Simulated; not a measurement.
`OC[CH2][InH2]` and `OCCO` differ in one atom or group.

PBE0-D4/def2-TZVP geometries, multiplicity 1. Each molecule was computed in one conformer, which needn't be the lowest.

Elements past krypton have def2 core potentials.

```
                                        property  `OC[CH2][InH2]`
             LUMO energy (B3LYP/def2-TZVPP) / eV            -1.10
         HOMO–LUMO gap (ωB97M-V/def2-TZVPP) / eV             9.62
size of the dipole moment (B3LYP/def2-TZVPP) / D             2.47
              HOMO energy (PBE0/def2-TZVPP) / eV            -6.98
               HOMO energy (PBE/def2-TZVPP) / eV            -5.86
           HOMO energy (ωB97M-V/def2-TZVPP) / eV            -9.15
```

Problem. What does the change do to each property? (Best estimate.)

Solution. The calculation gave: 
```tsv
property	`OCCO`	shift
LUMO energy (B3LYP/def2-TZVPP) / eV	0.36	1.46
HOMO–LUMO gap (ωB97M-V/def2-TZVPP) / eV	12.37	2.75
size of the dipole moment (B3LYP/def2-TZVPP) / D	2.29	-0.18
HOMO energy (PBE0/def2-TZVPP) / eV	-7.72	-0.74
HOMO energy (PBE/def2-TZVPP) / eV	-6.06	-0.20
HOMO energy (ωB97M-V/def2-TZVPP) / eV	-10.17	-1.02
```

With PBE0 the HOMO falls by 0.74 eV and the LUMO rises by 1.58 eV, so the gap widens by about 2.32 eV. PBE moves the HOMO by -0.20 eV and ωB97M-V by -1.02 eV. Dipoles are sizes alone; their direction can turn.

B3LYP here is the variant with VWN-RPA as its local correlation; programs differ in this.

Positive LUMOs are unbound, so they and the gaps depend on the basis.

Wall times of runs on species here (10 to 11 atoms): PBE0-D4/def2-TZVPP single point (2 runs), 2.7 to 2.9 s each on 2 to 4 threads; B97M-V/def2-TZVPP single point, 9.5 s on 4 threads; PBE0-D4/def2-TZVP relaxation (2 runs), 28 to 39 s each on 2 to 4 threads; PBE0-D4/def2-TZVP vibrational analysis, 2.3 min on 4 threads. They ran on AMD EPYC 7R13 or Arm Neoverse V2. The hosts were shared, so the times are rough. The program was a development build.
